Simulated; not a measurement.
`F[BH][GaH][F]` + `CNC` → `CN(C)BF` + `[F][GaH2]`  (cleavage of the B–Ga bond)

Calculated with an electronic-structure code (gas phase, PBE0-D4/def2-TZVP geometries, no zero-point term in ΔE). CCSD(T)/CBS is the MP2 limit (def2-TZVPP, def2-QZVPP) plus CCSD(T) − MP2 in def2-TZVPP, frozen cores. Functionals use def2-TZVPP. B3LYP here is the variant with VWN-RPA as its local correlation; programs differ in this. For Ga outer-core shells are correlated without core-valence functions, which leaves a few kJ/mol of doubt a bond. Scalar relativity is left out up to krypton. Each species was taken in one conformer, which may not be the lowest.

`F[BH][GaH][F]`:

Z-matrix (Å, degrees):
```
B
Ga 1 2.119
F 1 1.320 2 119.6
H 1 1.203 2 124.3 3 179.7
F 2 1.769 1 112.4 3 -98.0
H 2 1.565 1 135.8 3 84.2
```

`CNC`:

Cartesian coordinates in Å:
```
C -0.612 -1.040 0.059
N 0.602 -0.308 -0.217
C 0.418 1.123 -0.154
H -0.409 -2.113 0.056
H -1.345 -0.841 -0.729
H -1.085 -0.779 1.022
H 1.327 -0.589 0.430
H -0.260 1.439 -0.954
H 1.372 1.630 -0.313
H -0.009 1.480 0.799
```

`CN(C)BF`:

Cartesian coordinates in Å:
```
C -0.681 0.385 -1.117
N 0.045 -0.164 0.001
C 0.333 0.784 1.051
B 0.429 -1.499 0.051
F 1.103 -1.963 1.114
H -0.120 1.200 -1.588
H -0.856 -0.391 -1.863
H -1.649 0.787 -0.798
H 0.938 1.615 0.671
H -0.593 1.206 1.460
H 0.878 0.296 1.857
H 0.171 -2.255 -0.840
```

`[F][GaH2]`:

Z-matrix (Å, degrees):
```
Ga
F 1 1.759
H 1 1.555 2 113.8
H 1 1.555 2 113.8 3 -180.0
```

CCSD(T)/CBS gives -41.5 kcal/mol.

Question: Another level gave -40.9 kcal/mol. Which?
A. B3LYP/def2-TZVPP
B. r2SCAN0/def2-TZVPP
C. LDA (SPW92)/def2-TZVPP
D. HF/def2-TZVPP

Answer: A. B3LYP -40.9, r2SCAN0 -43.0, LDA (SPW92) -45.2, HF/def2-TZVPP -41.9 kcal/mol.

Question: What do rigid-rotor, harmonic-oscillator terms from PBE0-D4/def2-TZVP frequencies (298.15 K, 1 bar) make of the CCSD(T)/CBS value? (Best estimate.)

Answer: the program gave: ΔZPE = -1.1 kcal/mol, ΔH = -43.0 kcal/mol, ΔS = -30 J/(mol·K), ΔG = -40.8 kcal/mol.

Largest T1 diagnostic among the species: 0.015.

The D4 term adds −0.9 kcal/mol with B3LYP and −0.5 kcal/mol with PBE0; it sums over pairs of atoms, weighted by their polarisabilities, and B3LYP, whose exchange is more repulsive, gets the larger term. From PBE to PBE0 (25 % exact exchange), in def2-TZVPP and without D4, ΔE moves by −1.2 kcal/mol. At CCSD(T), def2-SVP lies −4.6 kcal/mol from the extrapolated value and def2-TZVPP −0.7 kcal/mol.

CCSD(T)/CBS has its own doubt, a few kJ/mol and more with outer-core shells, so smaller differences from it don't rank the levels.

Wall-clock times of runs on species here (4 to 12 atoms): PBE0-D4/def2-TZVPP single point (4 runs), 1.5 to 2.9 s each on 2 to 4 threads; CCSD(T)/def2-SVP single point (4 runs), 1.4 to 4.4 s each on 2 to 4 threads; CCSD(T)/def2-QZVPP single point, 7 s on one NVIDIA H100 GPU, with 2 threads; MP2/def2-QZVPP single point (3 runs), 12 to 18 s each on 2 to 4 threads; CCSD(T)/def2-TZVPP single point (4 runs), 6.5 to 79 s each on 2 to 4 threads; PBE0-D4/def2-TZVP vibrational analysis (4 runs), 27 to 86 s each on 2 to 4 threads. They ran on Arm Neoverse V1 or Intel Xeon 6975P-C (where recorded). Some hosts and some GPUs were shared with other jobs. The program was a development build.
